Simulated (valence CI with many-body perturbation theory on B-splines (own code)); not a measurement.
**Valence orbitals of Cm LVIII**

Computed by configuration interaction combined with many-body perturbation theory (CI+MBPT): three valence electrons over a frozen Dirac-Fock core [Kr], a basis of 7 s, 7 p, 8 d, 6 f, 4 g, 1 h functions for each j, with the one-electron correlation potential Σ1 (screened to all orders), the two-electron term Σ2, the three-electron term Σ3, Breit, model QED; selected single and double excitations, second order for the rest, scaled by the run's own slope (own B-spline code, finite nucleus).

The last digits are not significant, and no measured levels were compared; by estimate large intervals hold to a few tenths of a per cent, small ones and those within an open d or f shell to about a per cent. Excitations out of the core, of the other parity, are not computed and may begin above about 196 eV (a cautious bound); beyond it only levels of the ground parity were kept, without lifetimes.

These are the spectroscopic orbitals of the CI (the correlating ones are not listed), shaped by the core and the other valence electrons. h is the expectation value of the core's Dirac-Fock operator, without the valence repulsion; Σ1 is computed up to l = 3 at one energy for each symmetry, that of its lowest orbital but kept below the first core excitation, so for empty shells it is not the orbital's own correlation shift; Breit and QED include the response of the core.

| Orbital | h (hartree) | Σ1 (cm⁻¹) | Breit (cm⁻¹) | QED (cm⁻¹) | ⟨r⟩ (bohr) |
| --- | --- | --- | --- | --- | --- |
| 5s1/2 | -97.346 | -13361 | 17802 | 13337 | 0.4730 |
| 6s1/2 | -63.915 | -5401 | 9359 | 7165 | 0.7188 |
| 7s1/2 | -45.216 | -2844 | 5441 | 4267 | 1.017 |
| 5p1/2 | -94.325 | -13947 | 27309 | 1737 | 0.4728 |
| 6p1/2 | -62.265 | -5788 | 14682 | 955 | 0.7224 |
| 7p1/2 | -44.218 | -3088 | 8558 | 576 | 1.024 |
| 5p3/2 | -88.06 | -11147 | 13829 | 2368 | 0.5086 |
| 6p3/2 | -58.885 | -4878 | 7625 | 1320 | 0.7652 |
| 7p3/2 | -42.185 | -2666 | 5235 | 804 | 1.075 |
| 4d3/2 | -138.18 | -25953 | 27180 | -1883 | 0.2847 |
| 5d3/2 | -83.532 | -13086 | 12297 | -685 | 0.5008 |
| 6d3/2 | -56.409 | -6049 | 6742 | -356 | 0.7662 |
| 4d5/2 | -135.36 | -24381 | 17162 | -470 | 0.2919 |
| 5d5/2 | -82.242 | -12682 | 7875 | -67.3 | 0.5095 |
| 6d5/2 | -55.697 | -5813 | 4354 | -20.2 | 0.7767 |
| 4f5/2 | -124.7 | -50369 | 10086 | -1965 | 0.2625 |
| 5f5/2 | -77.59 | -12914 | 4579 | -765 | 0.4888 |
| 4f7/2 | -123.84 | -41856 | 3765 | -1339 | 0.2657 |
| 5f7/2 | -77.178 | -12103 | 1807 | -479 | 0.4923 |
| 5g7/2 | -73.697 |  | 117 | -395 | 0.4496 |
| 5g9/2 | -73.536 |  | -677 | -267 | 0.4513 |

Among the shells of the start configuration 4d3, Σ1 is largest in size for 4d3/2, where it is 0.086 % of h.

Lowest root of each symmetry, sizes in configuration state functions:

```csv
J,Parity,Roots,Reference,Variational,Second order,Change by selected CI (cm⁻¹),Change by second order (cm⁻¹)
1/2,even,2,59,2156,2454,-2861,-1
3/2,even,5,104,4033,4251,-3086,-1
5/2,even,5,126,4851,5498,-2153,-1
7/2,even,3,123,4513,6069,-2668,-1
9/2,even,3,107,3843,5531,-2607,-1
11/2,even,1,75,2584,4699,-2593,-2
1/2,odd,2,71,3350,2262,-2576,0
3/2,odd,3,126,5847,5719,-3796,-1
5/2,odd,4,150,6802,8032,-4128,-1
7/2,odd,4,150,6776,3828,-1920,-1
9/2,odd,3,128,5950,3413,-2010,-1
11/2,odd,2,95,4859,2445,-2343,-2
```

Timing: the run behind this took 38 s of wall time on one thread of Intel Xeon at 2.3 GHz. The host was shared, so the time is rough.
